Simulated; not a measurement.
Ideal-gas functions of ClF₂H₂NSn, SMILES `[NH2][Sn]([F])([F])[Cl]` at 600 K and 1 bar, from a frequency run at PBE0-D4/def2-TZVP.

Molar mass 208.18 g/mol, point group C1 (symmetry number 1), electronic degeneracy 1, moments of inertia 179.092, 283.714, 296.433 u Å². Harmonic wavenumbers (cm⁻¹, unscaled): 44, 119, 142, 170, 177, 186, 399, 546, 643, 653, 681, 891, 1562, 3540, 3639.

Use S(trans) = R[1.5 ln M + 2.5 ln T − 1.1517]; rotational temperatures θ = 24.2544 K / I; S(rot) = R[ln(√π/σ · √(T³/θAθBθC)) + 1.5]; for each mode x = 1.438777 ν̃/T, S = R[x/(eˣ − 1) − ln(1 − e⁻ˣ)] and H = RT x/(eˣ − 1); 1 cm⁻¹ = 0.0119627 kJ/mol; R = 8.31446 J/(mol·K).

**Question.** By hand: the entropy, in J/(mol·K).

**Answer.** Translation 190.0. Rotation: θ = 0.1354, 0.0855, 0.0818 K, giving 126.0. Vibration, mode by mode: 27.02, 18.77, 17.31, 15.83, 15.50, 15.10, 8.99, 6.64, 5.49, 5.39, 5.10, 3.42, 0.95, 0.02, 0.01, in all 145.5. Electronic 0.0. Sum 461.5 J/(mol·K).

**Question.** By hand: H − E and G − E in kJ/mol, counted from the electronic energy.

**Answer.** Zero-point energy ½ × 13392 × 0.0119627 = 80.1; thermal vibration 38.7; translation, rotation and pV give 4 RT = 20.0. H − E = 138.8 kJ/mol, and G − E = 138.8 − 600 × 461.5/1000 = -138.1 kJ/mol.

Vibration gives 32 % of the entropy, 63.1 J/(mol·K) of it from the modes under 150 cm⁻¹: soft modes count most, and the harmonic formula is weakest for them. The sum counts one conformer and one mirror image; others add a mixing term.

Wall-clock times of runs on this molecule (7 atoms): PBE0-D4/def2-TZVP relaxation, 41 s; PBE0-D4/def2-TZVP vibrational analysis, 83 s. They ran on 4 threads of Arm Neoverse V2. The hosts were shared, and the program was a development build.
